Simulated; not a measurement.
All-electron atom: Fe I in [Ar] 3d6 4s1.5 4d0.5 (fractional occupations, a model configuration).

Calculated with a radial shooting solver on a logarithmic mesh with Libxc functionals: scalar-relativistic Kohn-Sham, RPBE, spin-unpolarised, spherical densities, finite nucleus; Fermi nuclear charge, rms radius 3.7377 fm.

Energy parts (hartree):
part                       energy
total                 -1272.52539
kinetic                1287.75155
electron-nucleus      -3039.96333
Hartree                 535.35521
exchange-correlation    -55.66882

Orbitals (lengths in bohr, moments of r in powers of bohr):
| orbital | occ. | eigenvalue (hartree) | <r^4> |
|---|---|---|---|
| 1s | 2 | -257.3460 | 0.00005429 |
| 2s | 2 | -30.23616 | 0.01234 |
| 2p | 6 | -25.77045 | 0.009447 |
| 3s | 2 | -3.56619 | 0.9359 |
| 3p | 6 | -2.31520 | 1.331 |
| 3d | 6 | -0.38046 | 8.313 |
| 4s | 1.5 | -0.27458 | 153.6 |
| 4d | 0.5 | -0.01670 | 77040 |

The highest occupied level is 4d at -0.455 eV. Summed over all electrons, <r^2> = 142.9 bohr^2, which gives a Langevin (diamagnetic) susceptibility term of -113 x 10^-6 cm^3/mol. The electron density at the nucleus is 1.522e+04 e/bohr^3 (large components only).

The calculation behind this needed 0.14 s (wall time) on one thread (processor not recorded).
